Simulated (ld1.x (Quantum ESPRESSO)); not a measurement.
## Building the TM semilocal potential for Po (revPBE, scalar-relativistic).

The input file (ld1.x (Quantum ESPRESSO) 7.5):

```
&input
   title='Po', zed=84., rel=1, dft='REVPBE', iswitch=3,
   config='[Xe] 4f14 5d10 6s2 6p3',
   nld=3, rlderiv=1.80, eminld=-5.0, emaxld=5.0, deld=0.02
 /
 &inputp
   pseudotype=1, tm=.true., lloc=1,
   nlcc=.true., rcore=0.90,
   file_pseudopw='Po.pp', file_wfcaegen='ae.wfc', file_wfcncgen='nc.wfc'
 /
3
6S  1  0   2.00   0.00  1.35  1.35  0.0
5D  3  2  10.00   0.00  1.40  1.40  0.0
6P  2  1   3.00   0.00  1.65  1.65  0.0
 &test
   configts(1)='5d10 6s2 6p3'
 /
```

Command:

```bash
ld1.x < Po.in > Po.out
```

Resulting log (shortened: banner, matrices, multipoles, cross overlaps and the repeated all-electron block are left out):

```
Program LD1 v.7.5
     --------------------------- All-electron run ----------------------------

     Po
     scalar relativistic calculation

     atomic number is 84.00
     dft =REVPBE   lsd =0 sic =0 latt =0  beta=0.20 tr2=1.0E-14
     Exchange-correlation= REVPBE
                           (   1   4   4   4   0   0   0)
     mesh =1283 r(mesh) =  98.90732 a.u. xmin = -7.00 dx = 0.01250
     1 Ry =  13.60569312 eV, c = 137.03599908

     n l     nl                  e(Ry)          e(Ha)          e(eV)
     1 0     1S 1( 2.00)     -6857.5151     -3428.7576    -93301.2466
     2 0     2S 1( 2.00)     -1238.1613      -619.0807    -16846.0430
     2 1     2P 1( 6.00)     -1055.8410      -527.9205    -14365.4483
     3 0     3S 1( 2.00)      -300.9819      -150.4910     -4095.0680
     3 1     3P 1( 6.00)      -249.0965      -124.5482     -3389.1303
     4 0     4S 1( 2.00)       -70.4882       -35.2441      -959.0406
     4 1     4P 1( 6.00)       -53.4983       -26.7492      -727.8818
     3 2     3D 1(10.00)      -197.9067       -98.9534     -2692.6581
     5 0     5S 1( 2.00)       -13.2612        -6.6306      -180.4283
     5 1     5P 1( 6.00)        -8.4319        -4.2160      -114.7223
     4 2     4D 1(10.00)       -34.3601       -17.1800      -467.4927
     4 3     4F 1(14.00)       -13.3521        -6.6760      -181.6641
     5 2     5D 1(10.00)        -3.0674        -1.5337       -41.7339
     6 0     6S 1( 2.00)        -1.8312        -0.9156       -24.9142
     6 1     6P 1( 3.00)        -0.9484        -0.4742       -12.9034

     final scf error:  6.1E-15 reached in  27 iterations

     Etot =  -44385.633839 Ry,  -22192.816919 Ha, -603897.313081 eV

     Ekin =   50554.037187 Ry,   25277.018593 Ha,  687822.716090 eV
     Encl = -111058.579674 Ry,  -55529.289837 Ha,-1511028.953715 eV
     Eh   =   16924.882883 Ry,    8462.441442 Ha,  230274.762654 eV
     Exc  =    -805.974235 Ry,    -402.987118 Ha,  -10965.838110 eV

     normalization and overlap integrals

     s(1S/1S) =  1.000000  <r> =   0.0155  <r2> =    0.0003  r(max) =   0.0095
     s(2S/2S) =  1.000000  <r> =   0.0654  <r2> =    0.0051  r(max) =   0.0554
     s(2P/2P) =  1.000000  <r> =   0.0597  <r2> =    0.0044  r(max) =   0.0465
     s(3S/3S) =  1.000000  <r> =   0.1687  <r2> =    0.0326  r(max) =   0.1563
     s(3P/3P) =  1.000000  <r> =   0.1711  <r2> =    0.0340  r(max) =   0.1563
     s(4S/4S) =  1.000000  <r> =   0.3700  <r2> =    0.1544  r(max) =   0.3479
     s(4P/4P) =  1.000000  <r> =   0.3954  <r2> =    0.1775  r(max) =   0.3703
     s(3D/3D) =  1.000000  <r> =   0.1551  <r2> =    0.0281  r(max) =   0.1280
     s(5S/5S) =  1.000000  <r> =   0.8093  <r2> =    0.7331  r(max) =   0.7552
     s(5P/5P) =  1.000000  <r> =   0.9208  <r2> =    0.9544  r(max) =   0.8346
     s(4D/4D) =  1.000000  <r> =   0.4143  <r2> =    0.1979  r(max) =   0.3750
     s(4F/4F) =  1.000000  <r> =   0.4290  <r2> =    0.2190  r(max) =   0.3351
     s(5D/5D) =  1.000000  <r> =   1.1720  <r2> =    1.5817  r(max) =   0.9942
     s(6S/6S) =  1.000000  <r> =   2.0154  <r2> =    4.5673  r(max) =   1.7668
     s(6P/6P) =  1.000000  <r> =   2.6234  <r2> =    7.8158  r(max) =   2.2405

     ------------------------ End of All-electron run ------------------------

     --------------------- Generating NC pseudopotential ---------------------

      Generating local pot.: lloc=1, matching radius rcloc =   1.6500

      Computing core charge for nlcc:

       r > 0.91 : true rho core
       r < 0.91 : rho core = a sin(br)/r    a=  26.75  b=   2.75

      Integrated core pseudo-charge :  13.16

      Wfc   6S  rcut= 1.342  Using Troullier-Martins method

      Wfc   5D  rcut= 1.411  Using Troullier-Martins method

     ------------------- End of pseudopotential generation -------------------

     Computing logarithmic derivative in   1.80030
     Computing logarithmic derivative in   1.80030
     Computing the partial wave expansion
     R is outside the sphere for l=    0 j= 0.00
       no projector for channel:   1
     R is outside the sphere for l=    2 j= 0.00

     ---------------------- Testing the pseudopotential ----------------------

     Po
     scalar relativistic calculation

     atomic number is 84.00   valence charge is 16.00
     dft =REVPBE   lsd =0 sic =0 latt =0  beta=0.20 tr2=1.0E-14
     mesh =1283 r(mesh) =  98.90732 xmin = -7.00 dx = 0.01250

     n l     nl             e AE (Ry)        e PS (Ry)    De AE-PS (Ry)
     3 2     5D   1(10.00)       -3.06739       -3.06741        0.00003
     1 0     6S   1( 2.00)       -1.83116       -1.83113       -0.00003
     2 1     6P   1( 3.00)       -0.94838       -0.94837       -0.00002

     eps = 6.3E-16  iter = 15

     Etot =  -44385.633839 Ry,  -22192.816919 Ha, -603897.313081 eV
     Etotps =  -193.918046 Ry,     -96.959023 Ha,   -2638.389427 eV

     Ekin =      90.016208 Ry,      45.008104 Ha,    1224.732901 eV
     Encl =    -251.855898 Ry,    -125.927949 Ha,   -3426.674061 eV
     Ehrt =     132.528399 Ry,      66.264199 Ha,    1803.140726 eV
     Ecxc =     -51.267155 Ry,     -25.633578 Ha,    -697.525185 eV
     (Ecc =     -27.353540 Ry,     -13.676770 Ha,    -372.163869 eV)
     Epseu=    -113.339599 Ry,     -56.669800 Ha,   -1542.063809 eV

     ---------------------- End of pseudopotential test ----------------------
```

Generation and configuration tests took about 2.8 s on one core of a shared server CPU.

Transferability test of the new file with ld1.x, input:

```
&input
   title='Po', zed=84., rel=1, dft='REVPBE', iswitch=2,
   config='[Xe] 4f14 5d10 6s2 6p3'
 /
 &test
   file_pseudo='Po.pp', nconf=8,
   configts(1)='5d10 6s2 6p3',
   configts(2)='5d10 6s2 6p4',
   configts(3)='5d10 6s2 6p2',
   configts(4)='5d10 6s2 6p1',
   configts(5)='5d10 6s1 6p5',
   configts(6)='5d10 6s0 6p6',
   configts(7)='5d10 6s2 6p3.5',
   configts(8)='5d10 6s2 6p0'
 /
```

```bash
ld1.x < Po.test.in > Po.test.out
```

Pseudopotential blocks of its output, shortened (energy terms left out):

```
     ---------------------- Testing the pseudopotential ----------------------

     n l     nl             e AE (Ry)        e PS (Ry)    De AE-PS (Ry)
     3 2     5D   1(10.00)       -3.06739       -3.06741        0.00003
     1 0     6S   1( 2.00)       -1.83116       -1.83113       -0.00003
     2 1     6P   1( 3.00)       -0.94838       -0.94837       -0.00001

     eps = 8.6E-15  iter = 14

     Etot =  -44385.633839 Ry,  -22192.816919 Ha, -603897.313081 eV
     Etotps =  -193.918047 Ry,     -96.959023 Ha,   -2638.389436 eV

     ---------------------- End of pseudopotential test ----------------------

          ---------------------- Testing the pseudopotential ----------------------

     n l     nl             e AE (Ry)        e PS (Ry)    De AE-PS (Ry)
     3 2     5D   1(10.00)       -2.43967       -2.44629        0.00663  !
     1 0     6S   1( 2.00)       -1.23821       -1.24029        0.00208
     2 1     6P   1( 4.00)       -0.40922       -0.41009        0.00088

     eps = 6.5E-15  iter = 19

     Etot =  -44386.306349 Ry,  -22193.153174 Ha, -603906.463041 eV
     Etotps =  -194.591396 Ry,     -97.295698 Ha,   -2647.550820 eV
     dEtot_ae =      -0.672510 Ry
     dEtot_ps =      -0.673349 Ry,   Delta E=       0.000840 Ry

     ---------------------- End of pseudopotential test ----------------------

          ---------------------- Testing the pseudopotential ----------------------

     n l     nl             e AE (Ry)        e PS (Ry)    De AE-PS (Ry)
     3 2     5D   1(10.00)       -3.78068       -3.77138       -0.00930  !
     1 0     6S   1( 2.00)       -2.49076       -2.48731       -0.00345
     2 1     6P   1( 2.00)       -1.54831       -1.54667       -0.00164

     eps = 5.0E-15  iter = 15

     Etot =  -44384.390398 Ry,  -22192.195199 Ha, -603880.395207 eV
     Etotps =  -192.674800 Ry,     -96.337400 Ha,   -2621.474201 eV
     dEtot_ae =       1.243441 Ry
     dEtot_ps =       1.243247 Ry,   Delta E=       0.000194 Ry

     ---------------------- End of pseudopotential test ----------------------

          ---------------------- Testing the pseudopotential ----------------------

     n l     nl             e AE (Ry)        e PS (Ry)    De AE-PS (Ry)
     3 2     5D   1(10.00)       -4.56109       -4.54229       -0.01880  !
     1 0     6S   1( 2.00)       -3.19937       -3.19251       -0.00686  !
     2 1     6P   1( 1.00)       -2.19401       -2.19145       -0.00256

     eps = 6.7E-15  iter = 15

     Etot =  -44382.523582 Ry,  -22191.261791 Ha, -603854.995878 eV
     Etotps =  -190.809317 Ry,     -95.404659 Ha,   -2596.093016 eV
     dEtot_ae =       3.110257 Ry
     dEtot_ps =       3.108730 Ry,   Delta E=       0.001527 Ry

     ---------------------- End of pseudopotential test ----------------------

          ---------------------- Testing the pseudopotential ----------------------

     n l     nl             e AE (Ry)        e PS (Ry)    De AE-PS (Ry)
     3 2     5D   1(10.00)       -2.55544       -2.55632        0.00088
     1 0     6S   1( 1.00)       -1.30946       -1.31056        0.00109
     2 1     6P   1( 5.00)       -0.45697       -0.45682       -0.00015

     eps = 4.3E-15  iter = 18

     Etot =  -44385.465618 Ry,  -22192.732809 Ha, -603895.024315 eV
     Etotps =  -193.749333 Ry,     -96.874666 Ha,   -2636.093967 eV
     dEtot_ae =       0.168221 Ry
     dEtot_ps =       0.168714 Ry,   Delta E=      -0.000493 Ry

     ---------------------- End of pseudopotential test ----------------------

          ---------------------- Testing the pseudopotential ----------------------

     n l     nl             e AE (Ry)        e PS (Ry)    De AE-PS (Ry)
     3 2     5D   1(10.00)       -2.66596       -2.66129       -0.00467
     1 0     6S   1( 0.00)       -1.37613       -1.37696        0.00083
     2 1     6P   1( 6.00)       -0.50179       -0.50043       -0.00136

     eps = 1.8E-15  iter = 21

     Etot =  -44384.602241 Ry,  -22192.301121 Ha, -603883.277483 eV
     Etotps =  -192.884204 Ry,     -96.442102 Ha,   -2624.323282 eV
     dEtot_ae =       1.031597 Ry
     dEtot_ps =       1.033843 Ry,   Delta E=      -0.002246 Ry

     ---------------------- End of pseudopotential test ----------------------

          ---------------------- Testing the pseudopotential ----------------------

     n l     nl             e AE (Ry)        e PS (Ry)    De AE-PS (Ry)
     3 2     5D   1(10.00)       -2.74117       -2.74494        0.00376
     1 0     6S   1( 2.00)       -1.52477       -1.52600        0.00123
     2 1     6P   1( 3.50)       -0.66985       -0.67041        0.00056

     eps = 8.6E-16  iter = 16

     Etot =  -44386.037528 Ry,  -22193.018764 Ha, -603902.805557 eV
     Etotps =  -194.322078 Ry,     -97.161039 Ha,   -2643.886555 eV
     dEtot_ae =      -0.403690 Ry
     dEtot_ps =      -0.404031 Ry,   Delta E=       0.000341 Ry

     ---------------------- End of pseudopotential test ----------------------

          ---------------------- Testing the pseudopotential ----------------------

     n l     nl             e AE (Ry)        e PS (Ry)    De AE-PS (Ry)
     3 2     5D   1(10.00)       -5.39744       -5.37438       -0.02306  !
     1 0     6S   1( 2.00)       -3.94737       -3.94050       -0.00687  !
     2 1     6P   1( 0.00)       -2.87885       -2.87962        0.00077

     eps = 6.9E-16  iter = 22

     Etot =  -44379.991638 Ry,  -22189.995819 Ha, -603820.547026 eV
     Etotps =  -188.277565 Ry,     -94.138782 Ha,   -2561.646768 eV
     dEtot_ae =       5.642201 Ry
     dEtot_ps =       5.640482 Ry,   Delta E=       0.001719 Ry

     ---------------------- End of pseudopotential test ----------------------
```
